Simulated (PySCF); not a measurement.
C5H6O, SMILES C=C[C@H]1C=CO1. Atoms are numbered in the order given.

```xyz
12

C      1.9825     0.2640     0.7525
C      1.3754    -0.0548    -0.3898
C     -0.0691     0.2058    -0.6798
C     -1.0466    -0.9603    -0.6220
C     -1.6156    -0.3119     0.4018
O     -0.7903     0.7913     0.4492
H      1.4301     0.7539     1.5591
H      3.0425     0.0442     0.9097
H      1.9291    -0.5410    -1.2029
H     -0.1942     0.8594    -1.5608
H     -1.1930    -1.8862    -1.1720
H     -2.4517    -0.4171     1.0979
```

Geometry: ωB97X-D3(BJ)/def2-SVP. The structure was generated by enumeration; whether it is a known compound was not checked. The values are those of a single conformer.

The numbers are results of TDDFT-PBE/def2-SVPD in PySCF 2.14.0, not measurements.

Vertical excitations. 

```tsv
state	energy (eV)	λ (nm)	f	main pairs
S1	4.57	271	0.014	HOMO→LUMO 87 %
S2	5.62	220	0.007	HOMO→LUMO+2 47 %, HOMO→LUMO+1 37 %
S3	5.84	212	0.004	HOMO−1→LUMO+1 47 %, HOMO→LUMO+2 26 %, HOMO−1→LUMO 25 %
S4	6.16	201	0.015	HOMO→LUMO+3 49 %, HOMO→LUMO+4 17 %, HOMO→LUMO+2 11 %, HOMO→LUMO+1 11 %
S5	6.27	198	0.025	HOMO→LUMO+4 54 %, HOMO→LUMO+3 39 %
S6	6.40	194	0.047	HOMO→LUMO+4 28 %, HOMO→LUMO+1 26 %, HOMO→LUMO+2 13 %, HOMO→LUMO+3 10 %
S7	6.70	185	0.021	HOMO→LUMO+5 94 %
S8	6.82	182	0.018	HOMO−1→LUMO+2 90 %
S9	6.99	177	0.202	HOMO−1→LUMO 33 %, HOMO−1→LUMO+1 16 %, HOMO−1→LUMO+3 15 %, HOMO−1→LUMO+2 7 %
S10	7.12	174	0.005	HOMO→LUMO+6 87 %
T1	3.94	315	0	HOMO→LUMO 57 %, HOMO→LUMO+1 40 %
T2	4.36	284	0	HOMO−1→LUMO 45 %, HOMO→LUMO+1 30 %, HOMO→LUMO 18 %
T3	4.69	264	0	HOMO−1→LUMO 42 %, HOMO→LUMO+1 27 %, HOMO→LUMO 25 %
T4	5.65	219	0	HOMO→LUMO+2 97 %
```
Triplets are in the Tamm–Dancoff approximation, which puts them higher than full response would, so one can lie above its singlet here.
